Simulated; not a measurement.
Values are calculated unless marked as measured or tabulated.
Species: Pu LIX. Configuration: [Kr]. Level of theory: scalar-relativistic Kohn-Sham, LDA (Slater exchange, VWN5 correlation), spin-polarised, spherical densities, finite nucleus; Fermi nuclear charge, rms radius 5.8948 fm (a radial shooting solver on a logarithmic mesh with Libxc functionals).

Radial electron density D(r) = 4 pi r^2 rho(r):

```
   r/bohr * D(r) (the largest magnitude, 183, reaches the edge; | marks zero)
 0.001227 |         *
 0.001373 |          *
 0.001547 |            *
 0.001745 |              *
 0.001967 |                *
 0.002218 |                  *
 0.002501 |                    *
 0.002797 |                       *
 0.003154 |                         *
 0.003556 |                            *
 0.004009 |                               *
 0.004521 |                                 *
 0.005056 |                                   *
 0.005701 |                                     *
 0.006428 |                                       *
 0.007247 |                                        *
 0.008171 |                                        *
  0.00914 |                                        *
  0.01031 |                                       *
  0.01162 |                                      *
   0.0131 |                                     *
  0.01477 |                                    *
  0.01652 |                                   *
  0.01863 |                                    *
    0.021 |                                     *
  0.02368 |                                        *
   0.0267 |                                            *
   0.0301 |                                                 *
  0.03367 |                                                    *
  0.03796 |                                                      *
   0.0428 |                                                      *
  0.04826 |                                                   *
  0.05441 |                                               *
  0.06086 |                                           *
  0.06862 |                                        *
  0.07737 |                                        *
  0.08724 |                                          *
  0.09836 |                                              *
     0.11 |                                                 *
    0.124 |                                                *
   0.1399 |                                           *
   0.1577 |                                  *
   0.1778 |                         *
   0.1989 |                   *
   0.2242 |               *
   0.2528 |              *
    0.285 |             *
   0.3214 |          *
   0.3624 |       *
   0.4053 |    *
    0.457 | *
   0.5152 |*
   0.5809 *
    0.655 *
   0.7326 *
    0.826 *
   0.9314 *
```

D(r) has 3 maxima, at r = 0.00824, 0.0402, 0.115 bohr, and minima at 0.0167, 0.0737 bohr, inside which lie 1.83, 10.73 electrons.

The run behind this took 0.18 s (wall time) on one thread (processor not recorded).
